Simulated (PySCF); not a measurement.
**Substituent chemical shifts**

Parent skeleton `[CH2:1]=[C:2]([CH3:3])[O:4][SiH2:5][CH2:6][F:7]`; one hydrogen on atom 1 is replaced by X. Hydrogens on one atom are averaged.

- geometry from GFN2-xTB
- shieldings: GIAO PBE0/pcSseg-1
- code: PySCF 2.14
- no solvent model, non-relativistic Hamiltonian, fast rotation and ring inversion assumed for equivalent nuclei, single conformer

Scale: ¹³C and ²⁹Si and ¹H vs TMS; H2O for ¹⁷O; ¹⁹F against CFCl3 (reference shieldings calculated alike).

Parent (X = H): C1 98.5, C2 160.7, C3 21.7, O4 108.9, Si5 -36.1, C6 76.9, F7 -316.7, H(C1) 4.45, H(C3) 2.02 ppm. Effects are Δδ = δ(X) − δ(H), positive for deshielding.

**Question.** Give Δδ (ppm) for X = CH2OH, COCH3, F, isopropenyl, CH2SiH3, C2H5, COOH, CHF2, OCH3.

**Answer.** 
| X | SMILES | C1 | C2 | C3 | O4 | Si5 | C6 | F7 | H(C1) | H(C3) |
| --- | --- | --- | --- | --- | --- | --- | --- | --- | --- | --- |
| CH2OH | C/C(=C/CO)O[SiH2]CF | +20.3 | -3.8 | +1.8 | -9.8 | +0.9 | +6.5 | +6.0 | +0.84 | -0.04 |
| COCH3 | CC(=O)/C=C(\C)O[SiH2]CF | +14.5 | +15.4 | -4.2 | +37.9 | +8.6 | +5.4 | +13.2 | +1.50 | +0.75 |
| F | C/C(=C/F)O[SiH2]CF | +41.2 | -17.0 | -2.5 | -10.4 | +11.2 | +2.4 | +2.7 | +2.09 | -0.29 |
| isopropenyl | C=C(C)/C=C(\C)O[SiH2]CF | +17.2 | -2.7 | +1.6 | +17.1 | -1.6 | -0.6 | +1.3 | +0.94 | +0.29 |
| CH2SiH3 | C/C(=C\C[SiH3])O[SiH2]CF | +13.3 | -8.8 | -6.2 | -5.7 | -1.3 | +0.1 | +0.0 | +0.75 | -0.05 |
| C2H5 | CC/C=C(/C)O[SiH2]CF | +20.0 | -9.0 | +0.9 | -4.1 | +8.9 | +5.4 | +16.3 | +0.45 | +0.00 |
| COOH | C/C(=C/C(=O)O)O[SiH2]CF | +5.4 | +16.0 | +4.5 | +35.4 | +5.2 | +1.5 | +7.4 | +0.98 | +0.06 |
| CHF2 | C/C(=C\C(F)F)O[SiH2]CF | +8.8 | +6.1 | -0.1 | +7.9 | +2.5 | -0.3 | +0.1 | +0.41 | -0.08 |
| OCH3 | CO/C=C(/C)O[SiH2]CF | +34.4 | -16.1 | -2.1 | -15.0 | +2.9 | +1.7 | +0.2 | +1.08 | -0.32 |

**Question.** Which position responds most, and to which substituents?

**Answer.** O4: from -15.0 ppm with OCH3 to +37.9 ppm with COCH3.

Unscaled 19F shifts against computed CFCl3 carry errors that often reach 10 to 50 ppm. Experimental scales use liquid or dissolved standards, which lie at an offset from isolated H2O (liquid H2O: subtract about 36 ppm).

Cost: 10 timed runs behind this (PBE0/pcSseg-1 NMR shielding; inputs of 16 to 23 atoms) took 34 to 62 s of wall time each (median 46 s), on one thread of Arm Neoverse N1 or Arm Neoverse V2. The hosts were shared with other jobs, which can slow a run.
